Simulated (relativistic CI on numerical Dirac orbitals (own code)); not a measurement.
# One change at a time: Ra⁴⁶⁺

Base calculation: Dirac-Coulomb-Breit CI, orbitals from a KLI potential per configuration, QED by a radiative potential, unscaled Slater integrals.

CI space (outside the closed core [Ar] 3d10): 4s²4p⁶4d⁶, 4s²4p⁶4d⁵4f, 4s²4p⁵4d⁷, 4s²4p⁴4d⁸, 4s4p⁶4d⁷, 4s4p⁶4d⁶4f, 4p⁶4d⁸, 4s4p⁵4d⁸, 4s²4p⁶4d⁵5s, 4s²4p⁶4d⁵5d, 4s²4p⁴4d⁷5s, 4s²4p⁶4d⁴5s², 4s4p⁶4d⁶5s, 4s²4p⁶4d⁵6s, 4p⁶4d⁷5s, 4s4p⁶4d⁵5s². Levels of other configurations are missing.

Variants: (1) valence Slater integrals scaled by 0.9; (2) QED terms removed; (3) one mean potential for all configurations. Shifts of the energy above 4s²4p⁶4d⁶ ³F4, in cm⁻¹, for the lowest level and the first level of each name with at least 55 % of one term (blank where a level changes its place among those of its configuration and J or its character, or is not in the variant):

```tsv
Level	Base	Δ(1)	Δ(2)	Δ(3)
4s²4p⁶4d⁶ ³F4	0	0	0	0
4s²4p⁶4d⁶ ³P0	102323	-8013	-14	-1
4s²4p⁶4d⁶ ⁵D3	328793	+3217	-849	+15
4s²4p⁶4d⁶ ³G5	373278	-2190	-838	+15
4s²4p⁶4d⁶ ³H6	377183	-2786	-843	+16
4s²4p⁶4d⁶ ³P1	457730	-9114	-834	+13
4s²4p⁶4d⁶ ³F3	467909	-10768	-824	+14
4s²4p⁶4d⁶ ⁵D2	680396	+3894	-1678	+29
4s²4p⁶4d⁶ ⁵D0	691031	+2619	-1669	+29
4s²4p⁶4d⁶ ³H5	731827	-1934	-1683	+30
4s²4p⁶4d⁶ ¹I6	750220	-4155	-1683	+31
4s²4p⁶4d⁶ ¹D2	912257	-19445	-1642	+27
4s²4p⁶4d⁶ ¹S0	982346	-25451	-1647	+26
4s²4p⁵4d⁷ ⁵G°6	2069447	+19330	+3078	-673
```

At this charge energies of transitions that change n are usually good to better than 1 %, and those within a shell (Δn = 0) to a few per cent.

Ionisation energy from the two ground configurations alone: base 2477.22 eV. The NIST ASD value (theoretical) is 2477 eV.

LS names give the leading component of a level, which can be under half, so a name can repeat, a term be missing and a line seem to break the LS rules.

Cost: 4 timed runs behind this took 2.4 to 4.5 s of wall time each, on one thread (processor not recorded).
